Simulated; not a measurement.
Zero-point energy: PBE against PBE0 for 6 period-4 main-group species (kcal/mol; each level at its own relaxed geometries; where no basis is named, def2-SVP; DFT functionals carry a dispersion term only where D3 is named).

```
species                                   quantity     PBE    PBE0  PBE − PBE0
----------------------  --------------------------  ------  ------  ----------
Al2(mu-H)2Br4, singlet  harmonic zero-point energy   13.53   14.10       -0.56
Ge(Et)4, singlet        harmonic zero-point energy  159.09  164.25       -5.16
Ge(OEt)4, singlet       harmonic zero-point energy  171.96  178.16       -6.19
Ga(OiPr)3, singlet      harmonic zero-point energy  179.32  185.51       -6.19
Ga(Et)3, singlet        harmonic zero-point energy  117.56  121.40       -3.84
Ga2(mu-F)2F4, singlet   harmonic zero-point energy    8.84    9.30       -0.47
```

Over these rows PBE lies above PBE0 in 0 and below it in 6. Mean signed difference -3.74 kcal/mol (median -4.50), mean absolute 3.74 kcal/mol. Range: -6.19 (Ge(OEt)4, singlet) to -0.47 (Ga2(mu-F)2F4, singlet); the mean absolute value is 3.3 % of the mean PBE0 value.

PBE0 is itself an approximate functional, so these are differences between two approximations. How the rows were picked: each rests on the lowest structure that PBE0 found for a species, here main-group singlets alone, and only if it has the bonds drawn (isomer and cluster sets apart). 12 such values of this class stand on points that pass the checks (modes over 15 cm⁻¹, clear bonding, no singlet with degenerate open orbitals and, where defined, T1 under 0.022 for singlets or 0.03 for open shells and <S²> within 0.1 of the pure value); species with a large T1 in CCSD(T) are not taken. For 12 of them PBE reaches like points (same bonds, angles within 12°, torsions within 30°, angle sums at three-coordinate atoms within 8°) that pass too. These 6, one a species, are a random draw from those not tabulated elsewhere. Differences are taken before rounding.
